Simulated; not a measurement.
Values are calculated unless marked as measured or tabulated.
Valence configurations of neutral neptunium (all share [Rn]). Level of theory: Dirac Kohn-Sham, PBEsol, spin-unpolarised, spherical densities, point nucleus; open shells fill j = l - 1/2 first (a radial shooting solver on a logarithmic mesh with Libxc functionals). Energies are relative to 5f4 6d1 7s2; eigenvalues in eV.

valence	E (eV)	e(5f5/2)	e(6d3/2)	e(7p1/2)	e(7s1/2)
5f4 6d1 7s2	0.000	-4.308	-2.490	-	-4.270
5f4 6d1.5 7s1.5	0.915	-3.811	-2.198	-	-4.074
5f3.5 6d1.5 7s2	1.191	-5.853	-2.895	-	-4.451
5f4 7s2 7p1	1.291	-6.499	-	-2.312	-5.323
5f5 6d1 7s1	1.426	-0.877	-1.324	-	-3.574
5f4 6d2 7s1	1.873	-3.369	-1.940	-	-3.898
5f3.5 6d1 7s2 7p0.5	1.922	-6.976	-3.662	-2.013	-4.995
5f3.5 6d0.5 7s2 7p1	2.844	-8.124	-4.430	-2.389	-5.521
5f3 6d2 7s2	2.969	-7.462	-3.298	-	-4.612
5f3 6d1 7s2 7p1	4.994	-9.806	-4.889	-2.454	-5.700

NIST lists [Rn] 5f4 6d1 7s2 as the ground configuration; this level of theory agrees among the configurations tried. The energies are those of spherical spin-averaged densities, not of single terms.

Cost: 10 timed runs behind this needed 0.31 to 0.61 s of wall time each (median 0.32 s), on one thread (processor not recorded).
